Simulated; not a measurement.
Results of a calculation; reference values are marked as such.
The mean radii <r> (bohr) of the occupied orbitals of an atom or ion are listed with their occupations. Level of theory: scalar-relativistic Kohn-Sham, r2SCAN, spin-polarised, spherical densities, finite nucleus; meta-GGA in the generalised Kohn-Sham scheme; Fermi nuclear charge, rms radius of each element as measured or else 0.836 A^(1/3) + 0.57 fm (a radial shooting solver on a logarithmic mesh with Libxc functionals).

orbital  occ.      <r>
1s up       1  0.01301
1s down     1  0.01301
2s up       1  0.05403
2s down     1  0.05402
2p up       3  0.05059
2p down     3  0.05059
3s up       1   0.1319
3s down     1   0.1320
3p up       2   0.1337

Name the element and its charge. Open shells, if any, are filled with parallel spins first.

Answer. Z = 95, americium, charge +81: Am81+ in [Ne] 3s2 3p2. The 1s radius gives Z: for a bare nucleus <r> = (2 gamma + 1)/(2Z) with gamma = sqrt(1 - (Z/c)^2), 0.01285 bohr for Z = 95, and screening makes it slightly larger (0.01301 here). The occupations add up to 14, and the charge is Z minus that.

The run behind this took 0.13 s on one thread (processor not recorded).
